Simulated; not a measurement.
Cost and result up the ladder for cis-Cr(phosphinine)2(CO)4 (C₁₄H₁₀CrO₄P₂) (31 atoms). The state is a singlet with charge 0. Geometry: PBE-D4/def2-SVP.

Cartesian coordinates in Å:
```
C 2.8955 1.3080 1.1146
C 3.3025 1.1741 2.4469
C 2.5997 0.4318 3.4122
C 1.4073 -0.2524 3.1208
C 0.8016 -0.2655 1.8586
C 0.0671 0.8098 -3.4330
C -2.6991 0.3526 -0.3395
C -3.8178 -0.3997 0.0362
C -3.9065 -1.7968 -0.0971
C -2.8623 -2.5755 -0.6278
C -1.6433 -2.0512 -1.0728
C 2.2384 1.5373 -2.1471
C 1.3973 -0.9993 -2.0391
C -0.1512 2.3365 -1.2794
Cr 0.6616 0.6905 -1.6768
O -0.2899 0.8917 -4.5378
O 3.2319 2.0753 -2.4374
O 1.8344 -2.0532 -2.2708
O -0.6696 3.3504 -1.0369
P 1.4553 0.5691 0.4796
P -1.2660 -0.3517 -1.0337
H 3.5046 1.9043 0.4171
H 4.2320 1.6813 2.7556
H 2.9996 0.3840 4.4361
H 0.9171 -0.8137 3.9341
H -0.1351 -0.8266 1.7109
H -2.7089 1.4459 -0.2051
H -4.6814 0.1386 0.4625
H -4.8296 -2.3007 0.2262
H -3.0106 -3.6663 -0.6993
H -0.8745 -2.7287 -1.4775
```

The program on 2 threads of AMD EPYC 7R13 on a shared host and a share (18 GiB) of an NVIDIA H100 80GB HBM3. Times are rough, and most runs start from the orbitals of an earlier one. No level here is sound enough to serve as a yardstick. Binding counts from free atoms at the same level (C triplet, Cr septet, O triplet, P quartet, H doublet; other spins of the atoms weren't run), without zero-point energy or a counterpoise term.

Single mean-field runs in def2-TZVP are fitted with def2-universal-jkfit. No other spin state of charge 0 was run.

Run but left out: HF/STO-3G (restricted singlet, unstable in another Hartree–Fock run and untested here); MP2/def2-SVP (restricted singlet, unstable towards broken spin symmetry).

```csv
level,functions,binding energy per atom (eV),remarks
PBE0-D4/def2-SVP,369,5.13,restricted SCF unstable in HF
PBE-D4/def2-SVP,369,5.37,restricted SCF unstable in HF
PBE-D4/def2-TZVP (with forces),737,5.30,restricted SCF unstable in HF
r2SCAN-D4/def2-TZVP,737,5.07,restricted SCF unstable in HF
PBE0-D4/def2-TZVP,737,5.06,restricted SCF unstable in HF
r2SCAN0-D4/def2-TZVP,737,4.88,restricted SCF unstable in HF
```

(1) Estimate how long each takes.

Results:

(1) PBE-D4/def2-SVP 3.6 s; PBE0-D4/def2-SVP 3.7 s; PBE0-D4/def2-TZVP 4.2 s; PBE-D4/def2-TZVP (with forces) 4.7 s; r2SCAN-D4/def2-TZVP 4.8 s; r2SCAN0-D4/def2-TZVP 6 s. On shared hardware such times vary by a factor of up to 3.
